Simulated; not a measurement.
# Cost against result

Saddle point of C$_{2}$H$_{8}$InN, closed shell (C₂H₈InN ([CH3][In]([CH3])[NH2]) → CH₄InN ([CH3][In][NH]) + CH₄; bonds formed: C2–H4; bonds broken: In1–C2, N3–H4), PBE0-D4/def2-TZVP structure:

| atom | x (Å) | y (Å) | z (Å) |
| --- | --- | --- | --- |
| In1 | -0.5804 | 0.4450 | -0.4888 |
| C2 | 0.5772 | -1.5090 | 0.5801 |
| N3 | -1.5046 | -1.1625 | -1.0592 |
| H4 | -0.5307 | -1.6214 | -0.2627 |
| C5 | 0.3134 | 2.2918 | 0.0343 |
| H6 | 0.4952 | -1.1213 | 1.6021 |
| H7 | 1.5743 | -1.2716 | 0.1925 |
| H8 | 0.5544 | -2.6009 | 0.6810 |
| H9 | -2.3134 | -1.2725 | -1.6629 |
| H10 | 0.2614 | 2.4218 | 1.1155 |
| H11 | 1.3581 | 2.2848 | -0.2768 |
| H12 | -0.2052 | 3.1156 | -0.4551 |

Barriers are electronic and count from the start structure reached by relaxing down the imaginary mode.

Basis: as named in each row; cores frozen in the correlated methods. Filled d shells of the heavier atoms are correlated. Core potentials replace the inner electrons of the atoms past krypton. The def2 sets are not built for correlating such inner shells, so the correlated values are less sure here. B3LYP uses VWN-RPA correlation. Extrapolation: Hartree–Fock as exp(−7.88 √X), correlation as X^−2.97.

Times are rough, for one single point on 8 threads of a shared host (Arm Neoverse V2).

The estimate by CCSD(T) at an estimated basis limit (MP2 extrapolated from triple and quadruple zeta, plus CCSD(T) − MP2 in triple zeta) is 69.58 kcal/mol.

```
      method       basis  time (s)  barrier (kcal/mol)  method less estimate
       SPW92    def2-SVP   under 1               57.67                -11.91
      PBE-D4    def2-SVP   under 1               60.56                 -9.03
     PBE0-D4    def2-SVP   under 1               69.01                 -0.57
       SPW92  def2-TZVPP   under 1               57.80                -11.79
      PBE-D4  def2-TZVPP         1               60.80                 -8.79
     BLYP-D4  def2-TZVPP         1               62.51                 -7.07
    B3LYP-D4  def2-TZVPP         1               68.66                 -0.92
    BHLYP-D4  def2-TZVPP         1               77.25                  7.67
     PBE0-D4  def2-TZVPP         1               68.38                 -1.20
CAM-B3LYP-D4  def2-TZVPP         2               72.77                  3.19
     wB97M-V    def2-SVP         2               73.49                  3.91
   r2SCAN-D4  def2-TZVPP         2               65.06                 -4.53
  r2SCAN0-D4  def2-TZVPP         2               70.81                  1.23
    PBE-QIDH  def2-TZVPP         3               71.52                  1.93
     CCSD(T)    def2-SVP         4               73.78                  4.20
      B2PLYP  def2-TZVPP         4               68.79                 -0.80
  RPA on PBE  def2-TZVPP         4               68.74                 -0.84
     wB97X-V  def2-TZVPP         4               74.09                  4.51
     wB97M-V  def2-TZVPP         4               72.87                  3.29
      B97M-V  def2-TZVPP         4               67.55                 -2.03
         MP2  def2-QZVPP        11               67.26                 -2.32
     CCSD(T)  def2-TZVPP       100               70.62                  1.04
```

All methods are single points on the PBE0-D4 structures.

T1 diagnostic: at most 0.023. The restricted Hartree–Fock reference is unstable towards an unrestricted one at one or more of these structures.

Labels in which every atom is bracketed show which atoms are joined, not bond orders.
